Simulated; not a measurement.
Reactions of `[AlH2][NH][SiH2]O[SiH3]`.

Computed with an electronic-structure code on PBE0-D4/def2-TZVP structures; ΔE is electronic, products minus reactants. CCSD(T)/CBS adds triple-zeta CCSD(T) − MP2 to the extrapolated MP2 energy (def2 sets, frozen cores). This one scheme is used for every species. DFT in def2-TZVPP. For Br, Ge, Se outer-core shells are correlated without core-valence functions, which leaves a few kJ/mol of doubt a bond. Scalar relativity is left out up to krypton. One conformer a species, not always the lowest.

| reaction | CCSD(T)/CBS(def2) (kcal/mol) |
| --- | --- |
| `[AlH2][NH][SiH2]O[SiH3]` + `[OH][AlH][CH2]F` → `O[SiH2][NH][AlH2]` + `F[CH2][AlH][O][SiH3]` | -0.3 |
| `[AlH2][NH][SiH2]O[SiH3]` + `N[SiH2][SeH]` → `[SiH3]N[SiH2][SeH]` + `O[SiH2][NH][AlH2]` | 12.1 |
| `[AlH2][NH][SiH2]O[SiH3]` + `O[SiH](O)Br` → `O[SiH](Br)O[SiH3]` + `O[SiH2][NH][AlH2]` | 0.1 |
| `[AlH2][NH][SiH2]O[SiH3]` + `O[SiH2][SiH2]Br` → `O[SiH2][SiH2]O[SiH3]` + `[AlH2][NH][SiH2]Br` | 4.3 |
| `[AlH2][NH][SiH2]O[SiH3]` + `CC(O)[SiH3]` → `C[C](O)([AlH2])[SiH3]` + `N[SiH2]O[SiH3]` | ? |
| `[AlH2][NH][SiH2]O[SiH3]` + `CCN` → `NC[SiH2][NH][AlH2]` + `CO[SiH3]` | 47.9 |
| `[AlH2][NH][SiH2]O[SiH3]` + `NCS` → `[AlH2][NH]CS` + `N[SiH2]O[SiH3]` | 0.2 |
| `[AlH2][NH][SiH2]O[SiH3]` + silanol → `[SiH3]O[SiH2]O[SiH3]` + `[NH2][AlH2]` | ? |
| `[AlH2][NH][SiH2]O[SiH3]` + `CBr` → `[AlH2][NH][SiH2]Br` + `CO[SiH3]` | 13.8 |
| `[AlH2][NH][SiH2]O[SiH3]` + `O[B](F)[GeH3]` → `O[B](F)[GeH2][SiH3]` + `O[SiH2][NH][AlH2]` | ? |

Question: Fill in the missing values. (Estimate.)

Answer: the program gave: `[AlH2][NH][SiH2]O[SiH3]` + `CC(O)[SiH3]` → `C[C](O)([AlH2])[SiH3]` + `N[SiH2]O[SiH3]`: +30.7 kcal/mol; `[AlH2][NH][SiH2]O[SiH3]` + silanol → `[SiH3]O[SiH2]O[SiH3]` + `[NH2][AlH2]`: -13.5 kcal/mol; `[AlH2][NH][SiH2]O[SiH3]` + `O[B](F)[GeH3]` → `O[B](F)[GeH2][SiH3]` + `O[SiH2][NH][AlH2]`: +19.7 kcal/mol.

Largest T1 diagnostic: 0.013, for `O[B](F)[GeH2][SiH3]`.

Wall-clock times of runs on species here (5 to 14 atoms): PBE0-D4/def2-TZVPP single point (25 runs), 1 to 8.1 s each; PBE0-D4/def2-TZVP relaxation (25 runs), 6 s to 12 min each; CCSD(T)/def2-TZVPP single point (25 runs), 5.5 s to 16 min each; PBE0-D4/def2-TZVP vibrational analysis (21 runs), 22 s to 4.2 min each. They ran on 2 to 4 threads of various AMD EPYC, Arm Neoverse and Intel Xeon processors (where recorded). Some hosts were shared, and the program was a development build.
